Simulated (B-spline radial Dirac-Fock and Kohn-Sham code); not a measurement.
# Po⁵⁹⁺: scattering cross sections and density moments

System: polonium as Po⁵⁹⁺ in the configuration 1s2 2s2 2p6 3s2 3p6 3d7.

These are calculated numbers from an atomic code on a B-spline grid; the model is Dirac-Fock orbitals of the configuration average with a finite nucleus.

* Sum of ⟨r⟩: 2.842 bohr
* Sum of ⟨r²⟩: 0.4564 bohr²
* Sum of ⟨1/r⟩: 527.35 per bohr
* Langevin diamagnetic susceptibility: -0.361 × 10⁻⁶ cm³/mol
* Lamb shielding (α²/3)Σ⟨1/r⟩: 9361 ppm

Coherent scattering is the Thomson cross section weighted by f₀², without anomalous dispersion; incoherent scattering is Klein-Nishina weighted by S. The Lamb formula is the non-relativistic shielding expression. Electron correlation is left out. A dash stands where the photon energy is too low for the approximation behind that column; near and below the binding energies the other columns are rough too.

```
hν (keV)  coherent (b)  incoherent (b)  incoherent per electron (b)
       5         406.8               –                            –
  8.0478         393.3               –                            –
      10         381.9               –                            –
 17.4793         325.5               –                            –
      30         225.0               –                            –
      50         125.2           5.521                        0.221
     200         15.22           8.184                        0.327
     500         2.959           6.724                        0.269
```

Incoherent scattering overtakes coherent scattering between 200 and 500 keV.
